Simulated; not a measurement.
A set of 12 reactions (group exchange), with CCSD(T)/CBS values in kJ/mol:

```
                                                                      reaction      ΔE
                       `B[SiH2][SiH2]O` + `CCCCF` → `CCC[SiH2]O` + `B[SiH2]CF`     7.7
                     `C=NB(F)Cl` + `CC#C[SiH2]C` → `C[SiH2]B(F)Cl` + `C=NC#CC`   180.7
                     `BC[SiH](O)F` + `C=C(O)OC` → `B/C=C(/O)OC` + `C[SiH](O)F`   -11.2
                              `N[SiH](F)P` + `O=CCO` → `N[SiH2]P` + `O=CC(O)F`   219.1
`[CH3][Al]([OH])[SiH2]O` + `FB(F)[SiH3]` → `C[SiH2]B(F)F` + `[OH][AlH][SiH2]O`     6.6
                  `CO[SiH2][SiH2]O` + `C=CCCO` → `CO[SiH](O)[SiH2]O` + `C=CCC`  -192.0
                                       `CBC#CCC` + `CCCO` → `CBCCO` + `CC#CCC`    40.5
                       `O/C=C(/O)CF` + `[AlH3]` → `O/C=C(/O)[CH2][AlH2]` + H–F  -106.5
                               `C[SiH2]C=O` + `FBCF` → `C[SiH2]C(F)BF` + `C=O`    -9.9
        `N[CH]([AsH2])[InH2]` + `C[SiH2]C` → `C[SiH2]C[AsH2]` + `N[CH2][InH2]`    10.8
           `C[SiH](F)N[SiH2]F` + `C=C(N)O` → `C[SiH](F)N[SiH3]` + `N/C(O)=C\F`   258.5
                   `C=CCCCCCCCCCC` + `CO[SiH3]` → `CCCO[SiH3]` + `C=CCCCCCCCC`    -5.3
```

Computed with an electronic-structure code on PBE0-D4/def2-TZVP structures; ΔE is electronic, products minus reactants. CBS: MP2 limit from def2 TZ/QZ plus the TZ coupled-cluster correction, frozen cores. This one scheme is used for every species. Double bonds are as drawn, so ΔE can hold a change between cis and trans. Functionals use def2-TZVPP. def2 core potentials past Kr. For As, In outer-core shells are correlated without core-valence functions, which leaves a few kJ/mol of doubt a bond. Scalar relativity is left out up to krypton. Each species was taken in one conformer, which may not be the lowest.

Question: Give the mean, mean absolute and largest difference (level minus CCSD(T)/CBS, kJ/mol) for: PBE-D4, r2SCAN-D4, PBE0-D4, ωB97X-V, PBE, MP2/def2-TZVPP, SCS-MP2/def2-TZVPP, CCSD(T)/def2-TZVPP, HF/def2-QZVPP, MP2/def2-QZVPP, SCS-MP2/def2-QZVPP, HF/CBS(def2), MP2/CBS(def2), CCSD/CBS(def2). (An estimate is asked.)

Answer: The calculation gave: 
```
             level  mean  mean absolute  largest
            PBE-D4  -4.4           10.0    -27.8
         r2SCAN-D4  -1.9            4.9    -10.5
           PBE0-D4  -3.5            6.6    -16.7
           ωB97X-V  -2.0            5.8     14.8
               PBE  -3.5           10.5    -27.6
    MP2/def2-TZVPP  -0.9            4.3    -13.7
SCS-MP2/def2-TZVPP   0.2            3.2      8.4
CCSD(T)/def2-TZVPP  -0.9            2.7     -7.3
     HF/def2-QZVPP   4.5           11.3     60.4
    MP2/def2-QZVPP  -0.2            5.2    -16.4
SCS-MP2/def2-QZVPP   0.8            3.5      8.7
      HF/CBS(def2)   4.6           11.3     60.4
     MP2/CBS(def2)   0.0            5.9    -18.4
    CCSD/CBS(def2)   0.9            2.5      8.7
```

The largest T1 diagnostic in the set is 0.015, for `C=O` (customary mark 0.02).

CCSD(T)/CBS is a level of theory with its own doubt, and the functionals carry their triple-zeta basis error, so these figures describe this set and don't rank the functionals.

Wall times of runs on species here (2 to 36 atoms): PBE-D4/def2-TZVPP single point (48 runs), 0.2 to 17 s each on 2 to 11 threads, plus one NVIDIA H100 GPU for 6 of the runs; r2SCAN-D4/def2-TZVPP single point (48 runs), 0.5 to 20 s each on 2 to 11 threads, plus one NVIDIA H100 GPU for 6 of the runs; CCSD(T)/def2-QZVPP single point (4 runs), 0.75 to 17 s each on 2 threads, plus one NVIDIA H100 GPU for one of the runs; MP2/def2-QZVPP single point (44 runs), 3.7 to 90 s each on 2 to 11 threads, plus one NVIDIA H100 GPU for 6 of the runs; PBE0-D4/def2-TZVP relaxation (48 runs), 0.76 s to 1.7 min each on 2 to 11 threads, plus one NVIDIA H100 GPU for 6 of the runs; PBE0-D4/def2-TZVP vibrational analysis (31 runs), 1.2 s to 6.1 min each on 2 to 4 threads, plus one NVIDIA H100 GPU for one of the runs. They ran on various AMD EPYC, Arm Neoverse and Intel Xeon processors (where recorded). Some hosts and some GPUs were shared, and the program was a development build.
